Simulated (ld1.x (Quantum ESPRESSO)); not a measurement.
# Wu–Cohen PAW dataset for magnesium (Mg), scalar-relativistic all-electron reference.

Input for ld1.x (Quantum ESPRESSO) 7.5:

```
&input
   title='Mg', zed=12., rel=1, dft='WC', iswitch=3,
   config='[Ne] 3s2 3p0 3d-2',
   nld=3, rlderiv=1.50, eminld=-8.0, emaxld=5.0, deld=0.04
 /
 &inputp
   pseudotype=3, lpaw=.true., tm=.true., lloc=-2, rcloc=1.05,
   nlcc=.true., new_core_ps=.true., rcore=1.00,
   which_augfun='BESSEL', rmatch_augfun=0.80,
   file_pseudopw='Mg.UPF', file_wfcaegen='ae.wfc', file_wfcncgen='nc.wfc', file_beta='beta', file_chi='chi', file_wfcusgen='us.wfc'
 /
6
2S  1  0   2.00   0.00  1.05  1.20  0.0
3S  2  0   2.00   0.00  1.05  1.20  0.0
2P  2  1   6.00   0.00  1.05  1.35  0.0
3P  3  1   0.00   0.00  1.05  1.35  0.0
3D  3  2  -2.00  -0.20  1.15  1.35  0.0
3D  3  2  -2.00   1.20  1.15  1.35  0.0
 &test
   configts(1)='2s2 2p6 3s2 3p0'
 /
```

Command:

```bash
ld1.x < Mg.in > Mg.out
```

The program printed (shortened: banner, matrices, multipoles, cross overlaps and the repeated all-electron block are left out):

```
Program LD1 v.7.5
     --------------------------- All-electron run ----------------------------

     Mg
     scalar relativistic calculation

     atomic number is 12.00
     dft =WC   lsd =0 sic =0 latt =0  beta=0.20 tr2=1.0E-14
     Exchange-correlation= WC
                           (   1   4  11   4   0   0   0)
     mesh =1129 r(mesh) = 100.99726 a.u. xmin = -7.00 dx = 0.01250
     1 Ry =  13.60569312 eV, c = 137.03599908

     n l     nl                  e(Ry)          e(Ha)          e(eV)
     1 0     1S 1( 2.00)       -92.5005       -46.2503     -1258.5337
     2 0     2S 1( 2.00)        -5.8564        -2.9282       -79.6806
     2 1     2P 1( 6.00)        -3.4294        -1.7147       -46.6594
     3 0     3S 1( 2.00)        -0.3440        -0.1720        -4.6805
     3 1     3P 1( 0.00)        -0.0956        -0.0478        -1.3002

     final scf error:  2.7E-15 reached in  24 iterations

     Etot =    -400.167087 Ry,    -200.083543 Ha,   -5444.550580 eV

     Ekin =     400.626131 Ry,     200.313066 Ha,    5450.796200 eV
     Encl =    -960.368227 Ry,    -480.184114 Ha,  -13066.475383 eV
     Eh   =     191.846109 Ry,      95.923055 Ha,    2610.199290 eV
     Exc  =     -32.271100 Ry,     -16.135550 Ha,    -439.070687 eV

     normalization and overlap integrals

     s(1S/1S) =  1.000000  <r> =   0.1307  <r2> =    0.0230  r(max) =   0.0854
     s(2S/2S) =  1.000000  <r> =   0.6980  <r2> =    0.5870  r(max) =   0.5502
     s(2P/2P) =  1.000000  <r> =   0.6890  <r2> =    0.6105  r(max) =   0.4796
     s(3S/3S) =  1.000000  <r> =   3.1490  <r2> =   11.6232  r(max) =   2.5602
     s(3P/3P) =  1.000000  <r> =   4.5601  <r2> =   25.1934  r(max) =   3.4559

     ------------------------ End of All-electron run ------------------------

     --------------------- Generating PAW atomic setup --------------------

      Generating local potential from pseudized AE potential:
      Matching radius rcloc =   1.0500
      Enforcing V''(0)=0 (lloc=-2)

      Local pseudo, rcloc= 1.041 Estimated cut-off energy=    27.98 Ry

      Computing core charge for nlcc:

       r > 1.00 : true rho core
      Core charge pseudized with two Bessel functions
      Integrated core pseudo-charge :   0.00
      Wfc-us  2S rcutus= 1.209  Estimated cut-off energy=    36.03 Ry
      Wfc-us  3S rcutus= 1.209  Estimated cut-off energy=    75.08 Ry
      Wfc-us  2P rcutus= 1.337  Estimated cut-off energy=    46.53 Ry
      Wfc-us  3P rcutus= 1.337  Estimated cut-off energy=    89.90 Ry
      Wfc-us  3D rcutus= 1.337  Estimated cut-off energy=    57.25 Ry
      Wfc-us  3D rcutus= 1.337  Estimated cut-off energy=    58.65 Ry

     Required augmentation: BESSEL   radius:    0.800000
     Suggested rho cutoff for augmentation: 154.91 Ry

     Estimated PAW energy = -140.887447 Ryd

     ------------------- End of pseudopotential generation -------------------

     Computing logarithmic derivative in   1.50511
     Computing logarithmic derivative in   1.50511
     Computing the partial wave expansion
     R is outside the sphere for l=    0 j= 0.00
     R is outside the sphere for l=    0 j= 0.00
     R is outside the sphere for l=    1 j= 0.00
     R is outside the sphere for l=    1 j= 0.00
     R is outside the sphere for l=    2 j= 0.00
     R is outside the sphere for l=    2 j= 0.00

     ---------------------- Testing the pseudopotential ----------------------

     Mg
     scalar relativistic calculation

     atomic number is 12.00   valence charge is 10.00
     dft = SLA  PW   WCX  PBC   lsd =0 sic =0 latt =0  beta=0.20 tr2=1.0E-14
     mesh =1129 r(mesh) = 100.99726 xmin = -7.00 dx = 0.01250

     n l     nl             e AE (Ry)        e PS (Ry)    De AE-PS (Ry)
     1 0     2S   1( 2.00)       -5.85642       -5.85636       -0.00006
     2 1     2P   1( 6.00)       -3.42940       -3.42935       -0.00005
     2 0     3S   1( 2.00)       -0.34401       -0.34400       -0.00001
     3 1     3P   1( 0.00)       -0.09556       -0.09556       -0.00000

     eps = 1.7E-16  iter =  6

     Etot =    -400.167087 Ry,    -200.083543 Ha,   -5444.550580 eV
     Etotps =  -140.887430 Ry,     -70.443715 Ha,   -1916.871136 eV

     Ekin =     131.074201 Ry,      65.537101 Ha,    1783.355360 eV
     Encl =    -338.401069 Ry,    -169.200534 Ha,   -4604.181094 eV
     Ehrt =      98.710626 Ry,      49.355313 Ha,    1343.026489 eV
     Ecxc =     -32.271189 Ry,     -16.135594 Ha,    -439.071892 eV
     (Ecc =      -0.000015 Ry,      -0.000007 Ha,      -0.000203 eV)

     ---------------------- End of pseudopotential test ----------------------
```

Generation and configuration tests took about 4 s on one core of a shared server CPU.

Transferability test of the new file with ld1.x, input:

```
&input
   title='Mg', zed=12., rel=1, dft='WC', iswitch=2,
   config='[Ne] 3s2 3p0 3d-2'
 /
 &test
   file_pseudo='Mg.UPF', nconf=8,
   configts(1)='2s2 2p6 3s2 3p0',
   configts(2)='2s2 2p6 3s1 3p0',
   configts(3)='2s2 2p6 3s0 3p0',
   configts(4)='2s2 2p6 3s1.5 3p0',
   configts(5)='2s1 2p6 3s2 3p0',
   configts(6)='2s2 2p5 3s2 3p0',
   configts(7)='2s2 2p6 3s0 3p2',
   configts(8)='2s2 2p6 3s0 3p1'
 /
```

```bash
ld1.x < Mg.test.in > Mg.test.out
```

Pseudopotential blocks of its output, shortened (energy terms left out):

```
     ---------------------- Testing the pseudopotential ----------------------

     n l     nl             e AE (Ry)        e PS (Ry)    De AE-PS (Ry)
     1 0     2S   1( 2.00)       -5.85642       -5.85636       -0.00006
     2 1     2P   1( 6.00)       -3.42940       -3.42935       -0.00005
     2 0     3S   1( 2.00)       -0.34401       -0.34400       -0.00001
     3 1     3P   1( 0.00)       -0.09556       -0.09556       -0.00000

     eps = 1.7E-16  iter =  6

     Etot =    -400.167087 Ry,    -200.083543 Ha,   -5444.550580 eV
     Etotps =  -140.887430 Ry,     -70.443715 Ha,   -1916.871136 eV

     ---------------------- End of pseudopotential test ----------------------
```

The test run then stopped with an error in new_paw_hamiltonian: “negative rho”.
